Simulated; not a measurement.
CaCl, doublet, at a GFN2-xTB geometry of the parent state (such geometries of metal compounds can be far from the true shape) (a state made from the parent by changing its charge; the spin is typed, not shown lowest).

Here is a job for the program.
Input:
```yaml
crystal:
  periodic: [false, false, false]
  atoms:
    - {symbol: Ca, position_ang: [-0.00000000, -0.00000000, -1.06248471]}
    - {symbol: Cl, position_ang: [0.00000000, 0.00000000, 1.24998201]}
basis:
  gaussian:
    orbitals: STO-3G
hamiltonian:
  xc: hf
magnetization: {spin_polarized: true, initial_magnetization: 1}
```

**Question.** What does this run give for the total energy, <S^2>, number of basis functions?

**Answer.** 
- total energy: -1124.602298 Ha
- <S^2>: 0.752
- number of basis functions: 22
